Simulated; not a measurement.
CHGaO2 at its PBE0-D4/def2-TZVP geometry, where that method's forces vanish. Total charge 0; spin multiplicity 1. The bonds changed during the relaxation, so this is another structure than the one it started from.

```xyz
5

O     1.5477    1.8199    1.2273
C     1.0920    0.8567    0.7844
O     0.6363   -0.1125    0.3403
Ga   -1.8694   -0.4765   -1.1537
H    -1.4067   -2.0876   -1.1983
```

(1) What forces (eV/Å) does PBE-D4/def2-TZVPP give on these atoms? (Best estimate.)

Answers

(1) Computed: 
```
O1   0.628  1.334  0.612
C2  -0.028 -0.060 -0.027
O3  -0.612 -1.272 -0.590
Ga4 -0.023  0.143  0.014
H5   0.034 -0.145 -0.008
```

Wall time of a run on this molecule: PBE0-D4/def2-TZVP vibrational analysis, 56 s. It ran on 2 threads of Arm Neoverse V1. Shared host; development build.
